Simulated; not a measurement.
CH8AlNSi can be A, `[CH3][Al]([NH2])[SiH3]`, or B, `C[NH][AlH][SiH3]`.

Gas-phase electronic energies from the program, PBE0-D4/def2-TZVP geometries. CCSD(T)/CBS adds triple-zeta CCSD(T) − MP2 to the extrapolated MP2 energy (def2 sets, frozen cores). DFT in def2-TZVPP. B3LYP here is the variant with VWN-RPA as its local correlation; programs differ in this. One conformer a species, not always the lowest.

A:

```xyz
12

C     1.2080    1.0043   -1.2913
Al    0.3163   -0.0841    0.0612
N     1.2810   -1.1137    1.1317
Si   -2.1138   -0.1437    0.4084
H     0.9978    2.0683   -1.1419
H     2.2934    0.8742   -1.2807
H     0.8514    0.7549   -2.2958
H     0.8989   -1.7028    1.8539
H     2.2849   -1.2002    1.1093
H    -2.8399   -0.6135   -0.8089
H    -2.6664    1.2062    0.7286
H    -2.5117   -1.0499    1.5256
```

B:

Z-matrix (Å, degrees):
```
C
N 1 1.447
H 1 1.096 2 112.3
H 1 1.096 2 112.3 3 121.5
H 1 1.092 2 109.9 3 -119.3
Al 2 1.770 1 129.7 3 119.3
H 2 1.010 1 111.7 3 -60.7
Si 6 2.452 2 118.9 1 -0.0
H 6 1.588 2 116.2 1 180.0
H 8 1.492 6 113.2 2 -0.3
H 8 1.492 6 111.3 2 120.3
H 8 1.492 6 111.3 2 -120.9
```

(1) Which isomer does CCSD(T)/CBS put lower? Give the gap. (Best estimate.)

(2) Give E(B) − E(A) in kJ/mol with LDA (SPW92), B3LYP-D4, BLYP-D4, HF/def2-TZVPP, B2PLYP, B3LYP, MP2/def2-TZVPP. (Best estimate.)

(3) Does the order hold for the free energy at 298.15 K (harmonic terms from PBE0-D4)? (An estimate is asked.)

Largest T1 diagnostic: 0.013.

## Answers

(1) Computed: A, by 87.5 kJ/mol.

(2) The program gave: LDA (SPW92) 80.0, B3LYP-D4 82.3, BLYP-D4 80.7, HF/def2-TZVPP 77.4, B2PLYP 85.5, B3LYP 84.0, MP2/def2-TZVPP 89.1. None reverses the order clearly.

(3) The program gave: Yes: G(B) − G(A) = +90.4 kJ/mol, for one conformer each. Modes under 60 cm⁻¹, often nearly free rotors, make the harmonic entropy too high.

In def2-TZVPP, CCSD(T) changes the Hartree–Fock value by +6.8 kJ/mol (the triples alone add +0.3 kJ/mol) and MP2 changes it by +11.7 kJ/mol. Leaving LDA and LC-ωPBE aside and taking each functional with its dispersion term where it has one, the values, not all of them listed here, spread over 9.9 kJ/mol, from revPBE-D4 to r2SCAN-D4. LDA lies −4.1 kJ/mol from PBE without D4.

Wall-clock times of runs on species here (12 atoms): BLYP-D4/def2-TZVPP single point (2 runs), 1.6 to 1.9 s each; PBE-D4/def2-TZVPP single point (2 runs), 1.9 to 2.4 s each; PBE0-D4/def2-TZVPP single point (2 runs), 2.7 to 3.6 s each; r2SCAN-D4/def2-TZVPP single point (2 runs), 3.5 to 4.5 s each; PBE0-D4/def2-TZVP relaxation (2 runs), 18 to 68 s each; PBE0-D4/def2-TZVP vibrational analysis (2 runs), 2.1 to 2.3 min each. They ran on 4 threads of Arm Neoverse V1 or Intel Xeon Platinum 8375C. The hosts were shared, so the times are rough. The program was a development build.
